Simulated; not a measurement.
Db I, configuration [Rn] 5f14 6d1 7s2 7p2 (not the ground configuration).

All-electron calculation, Dirac Kohn-Sham, PBE, spin-unpolarised, spherical densities, finite nucleus; open shells fill j = l - 1/2 first; Fermi nuclear charge, rms radius 5.96 fm (estimated from 0.836 A^(1/3) + 0.57 fm). Program: a radial shooting solver on a logarithmic mesh with Libxc functionals.

Energy parts (hartree):
part                        energy
total                  -39719.1031
kinetic                 53123.3354
electron-nucleus      -106685.9747
Hartree                 14460.5165
exchange-correlation     -616.9802

Orbitals (lengths in bohr, moments of r in powers of bohr; <r^-3> diverges for s and p1/2; r(90%) holds 90 % of the orbital's charge):
orbital  occ.  eigenvalue (hartree)      <r>  r(90%)  <r^-3>   <1/r>
1s1/2       2             -5919.559  0.01106  0.0208       -   159.1
2s1/2       2             -1166.425  0.04547  0.0729       -   41.68
2p1/2       2             -1132.597  0.03592  0.0621       -   41.91
2p3/2       4             -854.3519  0.04810  0.0784   57770   26.61
3s1/2       2             -306.5560   0.1195   0.177       -   14.85
3p1/2       2             -290.4394   0.1111   0.169       -   14.82
3p3/2       4             -224.1672   0.1328   0.199   15220   10.75
3d3/2       4             -198.8995   0.1136   0.177    2743   10.65
3d5/2       6             -186.7018   0.1197   0.185    1929   9.961
4s1/2       2             -84.14373   0.2570   0.368       -   6.357
4p1/2       2             -76.46306   0.2531   0.367       -   6.262
4p3/2       4             -58.08438   0.2937   0.423    4316   4.873
4d3/2       4             -46.04424   0.2861   0.423   751.3   4.703
4d5/2       6             -42.88726   0.2974   0.438   511.0   4.459
4f5/2       6             -27.03091   0.2781   0.425   135.6   4.233
4f7/2       8             -26.12938   0.2834   0.433   124.3   4.142
5s1/2       2             -20.26883   0.5163   0.727       -   2.910
5p1/2       2             -16.98203   0.5285   0.750       -   2.802
5p3/2       4             -12.01697   0.6120   0.869    1157   2.263
5d3/2       4              -7.21946   0.6599   0.956   176.3   2.048
5d5/2       6              -6.49622   0.6873   0.996   117.2   1.947
6s1/2       2              -3.22246    1.112    1.58       -   1.230
6p1/2       2              -2.17498    1.216    1.74       -   1.110
6p3/2       4              -1.33175    1.475    2.13   181.3  0.8789
5f5/2       6              -1.08253   0.8861    1.38   19.33   1.487
5f7/2       8              -0.95983   0.9120    1.42   17.21   1.444
7s1/2       2              -0.31026    2.956    4.30       -  0.4285
6d3/2       1              -0.24569    2.198    3.41   13.09  0.5877
6d5/2       0              -0.19503    2.378    3.71   7.871  0.5421
7p1/2       2              -0.13131    3.770    5.64       -  0.3339
7p3/2       0              -0.06938    4.836    7.32   12.59  0.2587

The highest occupied level is 7p1/2 at -3.573 eV. The configuration is held as typed, so some empty levels lie below it. The density falls to 0.001 e/bohr^3 at r = 5.20 bohr.

Time and hardware: the run behind this took 0.25 s of wall time on one thread (processor not recorded).
